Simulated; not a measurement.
# A relaxation, step by step

C2H6BClO, closed shell, PBE0-D4/def2-TZVP. Settings:

```yaml
hamiltonian: {xc: pbe0, dispersion: d4}
relax: {f_tol: 0.005, max_steps: 200}
```

Start, a step off a saddle point along its unstable mode:

B1  (0.124, -0.713, 0.015)
C2  (0.619, 0.980, -0.727)
O3  (-1.144, -1.028, -0.400)
C4  (-1.018, -0.613, 0.993)
H5  (0.308, 0.661, 0.210)
Cl6  (1.628, -1.681, 0.003)
H7  (1.586, 1.413, -0.485)
H8  (-0.172, 1.705, -0.887)
H9  (0.742, 0.432, -1.677)
H10  (-1.629, 0.258, 1.238)
H11  (-1.045, -1.415, 1.719)
(Å)

| step | energy less the last (meV) | largest force component (eV/Å) |
| --- | --- | --- |
| 1 | 1283.4 | 3.867 |
| 4 | 670.3 | 1.168 |
| 7 | 121.0 | 0.536 |
| 10 | 15.5 | 0.224 |
| 13 | 6.8 | 0.021 |
| 16 | 3.3 | 0.053 |
| 19 (rejected trial) | 3.4 | 0.132 |
| 22 | 1.6 | 0.030 |
| 25 | 1.3 | 0.019 |
| 28 | 1.0 | 0.018 |
| 31 | 0.7 | 0.032 |
| 34 | 0.4 | 0.008 |
| 37 | 0.3 | 0.075 |
| 40 | 0.0 | 0.019 |
| 43 | 0.0 | 0.004 |

Step 16, positions (Å) and forces (eV/Å):

```tsv
atom	x	y	z	Fx	Fy	Fz
B1	0.034	-1.617	0.486	-0.031	0.008	0.005
C2	0.761	1.592	-0.911	0.024	-0.043	-0.006
O3	-1.066	-1.655	-0.252	0.017	-0.001	0.001
C4	-1.194	-1.027	1.121	0.014	0.008	-0.002
H5	0.908	1.405	0.154	-0.005	0.005	-0.035
Cl6	1.675	-2.099	0.352	0.003	-0.004	0.000
H7	1.732	1.748	-1.384	-0.053	-0.009	0.019
H8	0.144	2.481	-1.041	0.007	-0.002	0.001
H9	0.265	0.737	-1.374	0.023	0.047	0.023
H10	-1.416	0.035	1.070	-0.003	-0.007	-0.004
H11	-1.842	-1.599	1.778	0.003	-0.003	-0.002
```

Step 28, positions (Å) and forces (eV/Å):

```tsv
atom	x	y	z	Fx	Fy	Fz
B1	0.075	-1.599	0.504	-0.001	0.001	0.002
C2	0.733	1.594	-0.900	0.001	0.004	-0.010
O3	-0.990	-1.660	-0.281	0.001	0.000	0.000
C4	-1.194	-1.045	1.088	0.002	0.000	-0.001
H5	0.939	1.406	0.155	0.002	0.004	-0.001
Cl6	1.732	-2.040	0.441	-0.002	0.000	-0.001
H7	1.658	1.496	-1.468	-0.017	0.000	0.011
H8	0.339	2.604	-1.015	0.006	-0.018	0.001
H9	0.003	0.874	-1.270	0.007	0.010	-0.001
H10	-1.443	0.010	1.034	0.000	-0.001	0.000
H11	-1.854	-1.640	1.713	0.001	0.000	0.000
```

Step 40, positions (Å) and forces (eV/Å):

| atom | x | y | z | Fx | Fy | Fz |
| --- | --- | --- | --- | --- | --- | --- |
| B1 | 0.089 | -1.581 | 0.471 | -0.002 | 0.001 | 0.001 |
| C2 | 0.716 | 1.601 | -0.891 | 0.007 | 0.004 | -0.002 |
| O3 | -0.995 | -1.642 | -0.289 | 0.001 | 0.000 | 0.001 |
| C4 | -1.176 | -1.075 | 1.104 | 0.001 | 0.000 | -0.001 |
| H5 | 0.757 | 1.553 | 0.198 | 0.003 | 0.005 | -0.011 |
| Cl6 | 1.752 | -1.986 | 0.353 | -0.001 | 0.000 | 0.000 |
| H7 | 1.664 | 1.254 | -1.302 | -0.019 | 0.006 | 0.009 |
| H8 | 0.541 | 2.632 | -1.199 | 0.003 | -0.019 | 0.007 |
| H9 | -0.092 | 0.970 | -1.259 | 0.005 | 0.004 | -0.003 |
| H10 | -1.450 | -0.024 | 1.089 | 0.000 | -0.001 | 0.000 |
| H11 | -1.807 | -1.703 | 1.726 | 0.001 | 0.000 | -0.001 |

Last step (43):

| atom | x (Å) | y (Å) | z (Å) |
| --- | --- | --- | --- |
| B1 | 0.0922 | -1.5814 | 0.4671 |
| C2 | 0.7119 | 1.6034 | -0.8890 |
| O3 | -0.9930 | -1.6379 | -0.2916 |
| C4 | -1.1719 | -1.0779 | 1.1048 |
| H5 | 0.7328 | 1.5782 | 0.2010 |
| Cl6 | 1.7549 | -1.9874 | 0.3446 |
| H7 | 1.6571 | 1.2238 | -1.2760 |
| H8 | 0.5684 | 2.6310 | -1.2219 |
| H9 | -0.1052 | 0.9843 | -1.2593 |
| H10 | -1.4455 | -0.0271 | 1.0960 |
| H11 | -1.8017 | -1.7090 | 1.7245 |

Hardware: 4 CPU threads of an Arm Neoverse V1, shared host. Wall time about 2 min.
